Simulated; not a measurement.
A set of 12 reactions (substitution), with CCSD(T)/CBS values in kJ/mol:

| reaction | ΔE |
| --- | --- |
| `[CH3][GaH][SiH2]S` + `CB(O)[SeH]` → `COB(C)[SeH]` + `S[SiH2][GaH2]` | 81.9 |
| `[CH3][Ge]([CH3])([CH3])[CH3]` + HBr → `CBr` + `[CH3][GeH]([CH3])[CH3]` | 49.6 |
| `O=CC1CO1` + `[OH][GeH3]` → `O=C[O][GeH3]` + `C1CO1` | -46.4 |
| `C[Se]C(C)=O` + `CCC(C)(C)O` → `CCC(C)(C)OC(C)=O` + `C[SeH]` | -32.5 |
| `CCCCCCCC#N` + H₂S → `CCCCCS` + `CCC#N` | 11.0 |
| `CC[BH][AlH2]` + `N=C=C=O` → `CN=C=C=O` + `C[BH][AlH2]` | 7.8 |
| `CS[SiH2]BCl` + `FB(F)[SeH]` → `C[Se]B(F)F` + `S[SiH2]BCl` | -11.5 |
| `C=[C]([GeH3])Br` + NH₃ → `C=C(N)Br` + GeH₄ | 40.5 |
| `[CH3][Ge]([CH3])([CH3])[CH3]` + `CB(N)Cl` → `CNB(C)Cl` + `[CH3][GeH]([CH3])[CH3]` | 65.2 |
| `O[CH]([SiH3])[GeH3]` + H–F → `F[CH]([SiH3])[GeH3]` + H₂O | 4.1 |
| `CC(C)=CCl` + HCl → `C/C(Cl)=C\Cl` + CH₄ | 22.3 |
| `C=C=C(O)CO` + `NCN` → `NCNCO` + `C=C=CO` | 15.3 |

Program: an electronic-structure code. Geometries: PBE0-D4/def2-TZVP. ΔE: electronic, gas phase. CCSD(T)/CBS is the MP2 limit (def2-TZVPP, def2-QZVPP) plus CCSD(T) − MP2 in def2-TZVPP, frozen cores. This one scheme is used for every species. DFT in def2-TZVPP. B3LYP here is the variant with VWN-RPA as its local correlation; programs differ in this. For Br, Ga, Ge, Se outer-core shells are correlated without core-valence functions, which leaves a few kJ/mol of doubt a bond. Scalar relativity is left out up to krypton. One conformer a species, not always the lowest. Close contacts that the SMILES don't draw, and that count in the energies: S···Ga 2.84 Å in `[CH3][GaH][SiH2]S`.

Question: Give the mean, mean absolute and largest difference (level minus CCSD(T)/CBS, kJ/mol) for: PBE-D4, r2SCAN-D4, PBE0-D4, B3LYP-D4, B2PLYP, PBE, r2SCAN, PBE0, B3LYP, CCSD/def2-TZVPP, MP2/def2-QZVPP, SCS-MP2/def2-QZVPP, HF/CBS(def2), MP2/CBS(def2). (Estimate.)

Answer: Computed: 
| level | mean | mean absolute | largest |
| --- | --- | --- | --- |
| PBE-D4 | -4.9 | 6.5 | -20.3 |
| r2SCAN-D4 | -4.8 | 4.9 | -19.4 |
| PBE0-D4 | -4.1 | 4.3 | -18.4 |
| B3LYP-D4 | -6.1 | 6.1 | -15.5 |
| B2PLYP | -4.9 | 4.9 | -11.7 |
| PBE | -6.0 | 7.7 | -22.8 |
| r2SCAN | -5.2 | 5.5 | -20.0 |
| PBE0 | -5.0 | 5.1 | -20.8 |
| B3LYP | -7.7 | 7.8 | -19.6 |
| CCSD/def2-TZVPP | -1.1 | 2.7 | -7.9 |
| MP2/def2-QZVPP | 1.4 | 3.1 | 6.7 |
| SCS-MP2/def2-QZVPP | -1.1 | 1.7 | -4.2 |
| HF/CBS(def2) | -9.6 | 10.7 | -34.0 |
| MP2/CBS(def2) | 1.8 | 3.6 | 8.3 |

The largest T1 diagnostic in the set is 0.019, for `N=C=C=O` (customary mark 0.02).

CCSD(T)/CBS is a level of theory with its own doubt, and the functionals carry their triple-zeta basis error, so these figures describe this set and don't rank the functionals.

Wall-clock times of runs on species here (2 to 24 atoms): PBE-D4/def2-TZVPP single point (46 runs), 0.2 to 25 s each on 2 to 5 threads, plus one NVIDIA H100 GPU for 5 of the runs; r2SCAN-D4/def2-TZVPP single point (46 runs), 0.45 to 31 s each on 2 to 5 threads, plus one NVIDIA H100 GPU for 5 of the runs; MP2/def2-QZVPP single point (36 runs), 4.3 to 49 s each on 2 to 5 threads, plus one NVIDIA H100 GPU for 5 of the runs; PBE0-D4/def2-TZVP vibrational analysis (30 runs), 0.8 s to 3.8 min each on 2 to 4 threads. They ran on various AMD EPYC, Arm Neoverse and Intel Xeon processors (where recorded). Some hosts and some GPUs were shared with other jobs. The program was a development build.
